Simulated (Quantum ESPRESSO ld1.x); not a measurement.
Values are calculated unless marked as measured or tabulated.
Question: At13+, 72 electrons, occupied as [Kr] 4d10 4f14 5p6 5d4 6s2 (not the ground configuration). Code: ld1.x of Quantum ESPRESSO 7.5. Model: scalar-relativistic Kohn-Sham, LDA (Slater exchange, VWN5 correlation), spin-polarised, spherical densities, point nucleus; open shells are filled with parallel spins first. Some entries of the table are withheld. Estimate them.

orbital  occ.  eigenvalue (hartree)  <r^2> (bohr^2)  r(max) (bohr)
1s up       1              -3533.12       0.0003251       0.009299
1s down     1              -3533.12       0.0003251       0.009299
2s up       1              -648.630        0.004910        0.05433
2s down     1              -648.602        0.004910        0.05433
2p up       3              -553.171        0.004238        0.04556
2p down     3              -553.147        0.004238        0.04556
3s up       1              -165.536         0.03151         0.1533
3s down     1              -165.521         0.03151         0.1533
3p up       3              -138.464         0.03294         0.1542
3p down     3              -138.448         0.03294         0.1542
3d up       5              -112.146         0.02729         0.1256
3d down     5              -112.124         0.02729         0.1256
4s up       1              -46.2212          0.1485         0.3431
4s down     1              -46.1924          0.1484         0.3432
4p up       3              -37.3353          0.1706         0.3633
4p down     3              -37.3057          0.1705         0.3633
4d up       5              -27.4612          0.1885         0.3677
4d down     5              -27.4263          0.1881         0.3677
4f up       7                   (1)          0.1998         0.3254
4f down     7                   (2)          0.1986         0.3253
5p up       3              -13.0326          0.7815         0.7937
5p down     3              -12.8675          0.7802         0.7914
5d up       4              -9.77716           1.018         0.8914
5d down     0              -9.60943           1.024         0.8900
6s up       1              -7.47972             (3)          1.399
6s down     1              -7.39566             (4)          1.407

Answer: 
(1) 4f up eigenvalue (hartree): -16.6439
(2) 4f down eigenvalue (hartree): -16.6037
(3) 6s up <r^2> (bohr^2): 2.212
(4) 6s down <r^2> (bohr^2): 2.247

The run behind this took 0.84 s (wall time) on one thread (processor not recorded).
